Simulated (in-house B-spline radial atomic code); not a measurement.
Successive ionisation energies of lawrencium; each step leads to the configuration of the next row (after the last: bare). Dirac energy differences include first-order Breit, QED and recoil terms. NIST's values go from ground level to ground level; the uncertainty of those that are theory runs from under 0.1 % in few-electron ions to several per cent in heavy many-electron ones. Computed with a B-spline radial code for spherical atoms: Dirac-Hartree-Fock, jj configuration that fills j = l - 1/2 first, finite nuclei.

A number in brackets counts the electrons of a j subshell.

```tsv
ion	configuration	ionisation energy (eV)	tabulated value (eV)	tabulated kind	computed minus tabulated (eV)	highest orbital	largest mean radius (bohr)
Lr97+	[He] 2s2 2p1/2(2)	41560.2	41600	tabulated theory	-40	2p1/2	0.045887
Lr98+	[He] 2s2 2p1/2(1)	42279.4	42300	tabulated theory	-21	2p1/2	0.045698
Lr99+	[He] 2s2	?	?	tabulated theory	?	?	?
Lr100+	[He] 2s1	43718.1	43759	tabulated theory	-41	2s1/2	0.045346
Lr101+	1s2	?	?	tabulated theory	?	?	?
Lr102+	1s1	172922.6	172928	tabulated theory	-5	1s1/2	0.011312
```

**Question.** Fill in the row of Lr99+.

**Answer.** ionisation energy (eV): 43158.5; tabulated value (eV): 43200; computed minus tabulated (eV): -41; highest orbital: 2s1/2; largest mean radius (bohr): 0.04551.

**Question.** Fill in the row of Lr101+.

**Answer.** ionisation energy (eV): 170111.2; tabulated value (eV): 170116; computed minus tabulated (eV): -5; highest orbital: 1s1/2; largest mean radius (bohr): 0.011372.

**Question.** Where is the largest jump?

**Answer.** From Lr100+ to Lr101+, by a factor of 3.89 (43718 to 170110 eV); the highest orbital goes from 2s1/2 to 1s1/2.

Timing: 6 timed runs behind this needed 0.1 to 0.13 s of wall time each (median 0.11 s), on one thread (processor not recorded).
